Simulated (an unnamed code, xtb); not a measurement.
# Relative energy of two isomers of C4H8B2Si

Structure X: `BC1=C([SiH3])C=CB1`, a singlet. Structure Y: `BC1=CC([SiH3])=CB1`, a singlet. Both are isolated molecules in the gas phase, relaxed with PBE-D3(BJ)/def2-SVP; the shapes shown needn't be the lowest conformers.

X (Å):

```yaml
atoms:
  - { symbol: C, position_ang: [-1.4672, -0.2719, 0.0867] }
  - { symbol: C, position_ang: [-0.2199, -0.0442, -0.4790] }
  - { symbol: C, position_ang: [0.2112, 1.3984, -0.3283] }
  - { symbol: C, position_ang: [-0.7195, 2.1418, 0.3272] }
  - { symbol: B, position_ang: [-2.1538, -1.6440, 0.0812] }
  - { symbol: B, position_ang: [-1.9056, 1.1418, 0.6804] }
  - { symbol: Si, position_ang: [0.8729, -1.3405, -1.3512] }
  - { symbol: H, position_ang: [-1.6074, -2.5971, -0.4569] }
  - { symbol: H, position_ang: [-3.2410, -1.8224, 0.6008] }
  - { symbol: H, position_ang: [0.1699, -1.9081, -2.5508] }
  - { symbol: H, position_ang: [2.1312, -0.6529, -1.8093] }
  - { symbol: H, position_ang: [1.2445, -2.4486, -0.4081] }
  - { symbol: H, position_ang: [1.1775, 1.7573, -0.7223] }
  - { symbol: H, position_ang: [-0.5958, 3.2147, 0.5358] }
  - { symbol: H, position_ang: [-2.9253, 1.4011, 1.2872] }
```

Y (Å):

```xyz
15

C    -1.9719    0.5185   -0.1169
C    -1.0252   -0.0275   -0.9551
C     0.2287   -0.5115   -0.2592
C     0.1144   -0.2828    1.0850
B    -3.3056    1.0783   -0.6335
B    -1.2784    0.4648    1.3118
Si    1.6891   -1.2995   -1.1550
H    -4.0944    1.6380    0.1077
H    -3.5886    0.9640   -1.8167
H    -1.1422   -0.1110   -2.0526
H     2.2649   -0.3272   -2.1503
H     1.2257   -2.5142   -1.9155
H     2.7385   -1.6890   -0.1545
H     0.8999   -0.5568    1.8063
H    -1.6798    0.9535    2.3487
```

Runs give these differences E(Y) − E(X): GFN2-xTB −0.029 eV; HF/STO-3G +0.087 eV (at GFN2-xTB geometries); r2SCAN-D4/def2-SVP −0.033 eV (at GFN2-xTB geometries).

Problem. Which of the two would you expect CCSD(T)/def2-SVP + ΔMP2/def2-TZVPP electronic energies to favour?

Solution. Too close to call at this level: CCSD(T)/def2-SVP + ΔMP2/def2-TZVPP gives E(Y) − E(X) = −0.074 eV.

Level by level:

```json
{"level": "GFN2-xTB", "geometry": "GFN2-xTB", "E(Y) − E(X) (eV)": "−0.029", "departure from the last row (eV)": "+0.044", "job, with rough time for the two": "optimisation"}
{"level": "HF/STO-3G", "geometry": "GFN2-xTB", "E(Y) − E(X) (eV)": "+0.087", "departure from the last row (eV)": "+0.160", "job, with rough time for the two": "single point, 4.5 s"}
{"level": "r2SCAN-D4/def2-SVP", "geometry": "GFN2-xTB", "E(Y) − E(X) (eV)": "−0.033", "departure from the last row (eV)": "+0.040", "job, with rough time for the two": "single point, 18 s"}
{"level": "PBE-D3(BJ)/def2-SVP", "geometry": "PBE-D3(BJ)/def2-SVP", "E(Y) − E(X) (eV)": "−0.057", "departure from the last row (eV)": "+0.017", "job, with rough time for the two": "optimisation, 4.5 min"}
{"level": "HF/def2-SVP", "geometry": "PBE-D3(BJ)/def2-SVP", "E(Y) − E(X) (eV)": "−0.145", "departure from the last row (eV)": "−0.071", "job, with rough time for the two": "part of the CCSD(T) run"}
{"level": "MP2/def2-SVP", "geometry": "PBE-D3(BJ)/def2-SVP", "E(Y) − E(X) (eV)": "−0.084", "departure from the last row (eV)": "−0.011", "job, with rough time for the two": "part of the CCSD(T) run"}
{"level": "CCSD(T)/def2-SVP", "geometry": "PBE-D3(BJ)/def2-SVP", "E(Y) − E(X) (eV)": "−0.079", "departure from the last row (eV)": "−0.005", "job, with rough time for the two": "single point"}
{"level": "CCSD(T)/def2-SVP + ΔMP2/def2-TZVPP", "geometry": "PBE-D3(BJ)/def2-SVP", "E(Y) − E(X) (eV)": "−0.074", "departure from the last row (eV)": "", "job, with rough time for the two": "single point, 4.4 min"}
```

As drawn, both hold the same kinds of bond in the same numbers.

HF/STO-3G puts the two in the other order. The largest departure from CCSD(T)/def2-SVP + ΔMP2/def2-TZVPP is that of HF/STO-3G, 0.160 eV. The last row adds to CCSD(T) the change of the MP2 difference between the two basis sets, here +0.005 eV.

With thermal terms from frequencies at re-optimised GFN2-xTB minima (ideal gas, soft modes damped towards free rotors, one conformer each, 298.15 K, 1 atm): the zero-point term adds 0.000 eV; ΔH is −0.071 and ΔG −0.084 eV.

The correlated steps freeze 11 core orbitals. Codes used: unnamed code, xtb 6.7.1; the last row on 2 threads of Intel(R) Xeon(R) Processor @ 2.50GHz (Skylake/Cascade Lake) on a shared host.
